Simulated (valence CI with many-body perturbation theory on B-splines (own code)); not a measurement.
## E1 line list for Hs77+

Calculated by configuration interaction combined with many-body perturbation theory (CI+MBPT): three valence electrons over a frozen Dirac-Fock core [Ar] 3d10, a basis of 11 s, 11 p, 9 d, 7 f, 5 g, 2 h, 1 i functions for each j, with the one-electron correlation potential Σ1 (screened to all orders), the two-electron term Σ2, the three-electron term Σ3, Breit, model QED; selected single and double excitations, second order for the rest (own B-spline code, finite nucleus).

The last digits are not significant, and no measured levels were compared; by estimate large intervals hold to a few tenths of a per cent, small ones and those within an open d or f shell to about a per cent.

Lines 101 to 150 of 280 in falling wavelength, among levels below 2403.2 eV, chosen from the strongest by gf and those to the six lowest levels. Wavelengths and rates use the calculated energies. Electric multipoles are in the length gauge, E1 and E2 with the static RPA response of the core. Weak lines are less certain than strong ones. Lines between different terms over intervals too small for the method are left out, as are lines whose strength nearly cancels. The highest levels of a list are the least certain.

Levels are named by their leading jj configuration (3d3/2^4 stands for four electrons in 3d with j = 3/2), which in mixed levels can hold well under half, so a name can repeat and another be missing. Letters in brackets count levels of one name in rising energy.

| λ vac (Å) | Upper | Lower | A (s⁻¹) | log gf | Branch % |
| --- | --- | --- | --- | --- | --- |
| 28.68 | (4s 4p1/2 4d5/2) J=7/2 | (4s 4p1/2 4p3/2) J=5/2 | 1.57e+12 | 0.19 | 96.6 |
| 28.62 | (4s^2 4f5/2) J=5/2 | (4s^2 4d3/2) J=3/2 | 1.10e+12 | -0.09 | 90.5 |
| 28.60 | (4s^2 4d5/2) J=5/2 | (4s^2 4p3/2) J=3/2 | 1.93e+12 | 0.15 | 100.0 |
| 28.53 | (4p1/2 4p3/2 4d5/2) J=5/2 [b] | (4p1/2 4p3/2^2) J=5/2 | 3.38e+11 | -0.61 | 2.0 |
| 28.48 | (4s 4p1/2 4d5/2) J=5/2 [a] | (4s 4p1/2 4p3/2) J=3/2 [a] | 1.78e+12 | 0.11 | 95.6 |
| 28.48 | (4p1/2 4p3/2 4d5/2) J=7/2 [b] | (4p1/2 4p3/2^2) J=5/2 | 2.68e+12 | 0.42 | 20.2 |
| 28.44 | (4s 4p3/2 4d5/2) J=5/2 [b] | (4s 4p3/2^2) J=3/2 | 3.14e+12 | 0.36 | 13.8 |
| 28.43 | (4s 4p3/2 4d5/2) J=3/2 [b] | (4s 4p3/2^2) J=1/2 | 1.58e+12 | -0.12 | 7.0 |
| 28.41 | (4s 4p3/2 4d5/2) J=7/2 [a] | (4s 4p3/2^2) J=5/2 | 1.73e+12 | 0.22 | 42.4 |
| 28.37 | (4p1/2 4p3/2 4d5/2) J=5/2 [b] | (4p1/2 4p3/2^2) J=3/2 | 2.90e+12 | 0.32 | 16.8 |
| 28.24 | (4s 4p3/2 4d5/2) J=3/2 [a] | (4s 4p3/2^2) J=5/2 | 2.93e+11 | -0.85 | 6.6 |
| 28.06 | (4p1/2 4p3/2 4d5/2) J=3/2 [b] | (4p1/2 4p3/2^2) J=5/2 | 1.81e+11 | -1.07 | 1.2 |
| 28.05 | (4s 4p1/2 4d5/2) J=5/2 [b] | (4s 4p1/2 4p3/2) J=5/2 | 3.33e+11 | -0.63 | 18.6 |
| 27.89 | (4s 4p1/2 4d5/2) J=3/2 | (4s 4p1/2 4p3/2) J=5/2 | 4.12e+10 | -1.72 | 1.5 |
| 27.87 | (4p1/2^2 4f5/2) J=5/2 | (4p1/2^2 4d3/2) J=3/2 | 1.29e+12 | -0.04 | 71.4 |
| 27.81 | (4s 4p1/2 4f5/2) J=7/2 | (4s 4p1/2 4d3/2) J=5/2 | 1.20e+12 | 0.05 | 93.1 |
| 27.69 | (4s 4p1/2 4f5/2) J=5/2 [a] | (4s 4p1/2 4d3/2) J=3/2 [a] | 1.26e+12 | -0.06 | 89.9 |
| 27.57 | (4s 4p3/2 4d5/2) J=7/2 [b] | (4s 4p3/2^2) J=5/2 | 1.42e+12 | 0.11 | 6.5 |
| 27.36 | (4s 4p1/2 4f5/2) J=5/2 [b] | (4s 4p1/2 4d3/2) J=5/2 | 2.51e+11 | -0.77 | 18.4 |
| 27.10 | (4s 4p1/2 4d5/2) J=5/2 [b] | (4s 4p1/2 4p3/2) J=3/2 [a] | 1.26e+10 | -2.08 | 0.7 |
| 26.96 | (4s 4p1/2 4d5/2) J=3/2 | (4s 4p1/2 4p3/2) J=3/2 [a] | 1.53e+11 | -1.18 | 5.5 |
| 23.96 | (4s^2 4f5/2) J=5/2 | (4s 4p1/2 4p3/2) J=3/2 [b] | 7.93e+10 | -1.39 | 6.5 |
| 23.12 | (4s^2 4f5/2) J=5/2 | (4s 4p1/2 4p3/2) J=5/2 | 5.86e+07 | -4.55 | 0.0 |
| 22.48 | (4s^2 4f5/2) J=5/2 | (4s 4p1/2 4p3/2) J=3/2 [a] | 2.89e+09 | -2.88 | 0.2 |
| 21.43 | (4s^2 4p3/2) J=3/2 | (4s 4p1/2^2) J=1/2 | 3.39e+09 | -3.03 | 56.3 |
| 21.26 | (4s^2 4f7/2) J=7/2 | (4s 4p1/2 4p3/2) J=5/2 | 8.60e+08 | -3.33 | 0.1 |
| 18.28 | (4p1/2^2 4d3/2) J=3/2 | (4s^2 4p3/2) J=3/2 | 1.63e+08 | -4.49 | 0.0 |
| 14.86 | (4p1/2^2 4d5/2) J=5/2 | (4s^2 4p3/2) J=3/2 | 1.35e+08 | -4.57 | 0.0 |
| 13.79 | (4s 4p1/2 4f5/2) J=5/2 [a] | (4s^2 4p3/2) J=3/2 | 4.44e+09 | -3.12 | 0.3 |
| 13.55 | (4p1/2^2 4f5/2) J=5/2 | (4s 4p1/2 4p3/2) J=3/2 [b] | 7.77e+10 | -1.89 | 4.3 |
| 13.49 | (4s 4p1/2 4f5/2) J=5/2 [b] | (4s^2 4p3/2) J=3/2 | 8.34e+10 | -1.86 | 6.1 |
| 13.47 | (4s 4p1/2 4f5/2) J=3/2 | (4s^2 4p3/2) J=3/2 | 1.64e+11 | -1.75 | 9.6 |
| 13.28 | (4p1/2^2 4f5/2) J=5/2 | (4s 4p1/2 4p3/2) J=5/2 | 9.20e+10 | -1.84 | 5.1 |
| 13.06 | (4p1/2^2 4f5/2) J=5/2 | (4s 4p1/2 4p3/2) J=3/2 [a] | 4.90e+07 | -5.12 | 0.0 |
| 13.03 | (4s 4p1/2 4p3/2) J=3/2 [a] | (4s^2 4p1/2) J=1/2 | 2.51e+11 | -1.59 | 96.2 |
| 13.00 | (4p1/2 4p3/2 4d5/2) J=7/2 [a] | (4s 4p1/2 4d5/2) J=5/2 [b] | 1.03e+12 | -0.68 | 6.5 |
| 12.98 | (4s 4p3/2 4d5/2) J=5/2 [a] | (4s^2 4d5/2) J=5/2 | 3.63e+12 | -0.26 | 69.0 |
| 12.91 | (4s 4p3/2^2) J=5/2 | (4s^2 4p3/2) J=3/2 | 5.67e+12 | -0.07 | 98.8 |
| 12.89 | (4p1/2 4p3/2 4d5/2) J=3/2 [a] | (4s 4p1/2 4d5/2) J=3/2 | 8.68e+12 | -0.06 | 57.2 |
| 12.87 | (4s 4p3/2 4d5/2) J=7/2 [a] | (4s^2 4d5/2) J=5/2 | 1.91e+12 | -0.42 | 46.7 |
| 12.87 | (4p1/2 4p3/2 4d5/2) J=7/2 [a] | (4s 4p1/2 4d5/2) J=7/2 | 9.78e+11 | -0.71 | 6.1 |
| 12.85 | (4p1/2 4p3/2^2) J=3/2 | (4s 4p1/2 4p3/2) J=1/2 | 1.18e+13 | 0.07 | 38.1 |
| 12.84 | (4s 4p3/2 4d5/2) J=3/2 [a] | (4s^2 4d5/2) J=5/2 | 2.31e+12 | -0.64 | 51.7 |
| 12.82 | (4p1/2 4p3/2 4d5/2) J=5/2 [a] | (4s 4p1/2 4d5/2) J=5/2 [b] | 8.58e+12 | 0.10 | 59.6 |
| 12.81 | (4p1/2 4p3/2^2) J=3/2 | (4s 4p1/2 4p3/2) J=3/2 [b] | 1.85e+12 | -0.74 | 6.0 |
| 12.80 | (4p1/2 4p3/2 4d5/2) J=9/2 | (4s 4p1/2 4d5/2) J=7/2 | 1.01e+13 | 0.39 | 98.7 |
| 12.79 | (4s 4p1/2 4f7/2) J=5/2 | (4s^2 4p3/2) J=3/2 | 2.87e+10 | -2.37 | 3.2 |
| 12.78 | (4p1/2 4p3/2^2) J=5/2 | (4s 4p1/2 4p3/2) J=3/2 [b] | 1.14e+13 | 0.22 | 53.9 |
| 12.77 | (4p1/2 4p3/2 4d3/2) J=5/2 [a] | (4s 4p1/2 4d3/2) J=5/2 | 5.24e+12 | -0.11 | 42.3 |
| 12.71 | (4p1/2 4p3/2 4d3/2) J=3/2 [a] | (4s 4p1/2 4d3/2) J=5/2 | 3.49e+12 | -0.47 | 20.5 |

The run behind this took 1.9 min (wall time) on one thread of Arm Neoverse V1. The host was shared with other jobs.
